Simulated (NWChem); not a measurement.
```
             SMILES           formula  geometry optimised at
-  ----------------  ----------------  ---------------------
A  [CH3][TiH2][CH3]            C2H8Ti          PBE0/def2-SVP
B         C[O][SnH]   CH4OSn, singlet          PBE0/def2-SVP
C       C[O][Sn][F]  CH3FOSn, singlet          PBE0/def2-SVP
D  [CH3][HfH2][CH3]            C2H8Hf          PBE0/def2-SVP
```

Rank by static isotropic polarisability, lowest first, as NWChem gives it at PBE0/def2-SVPD; def2 core potentials past Kr. Flexible species stand in one conformer each, which need not be the lowest.

C (56.7 bohr³), B (62.8 bohr³), A (72.6 bohr³), D (75.1 bohr³)
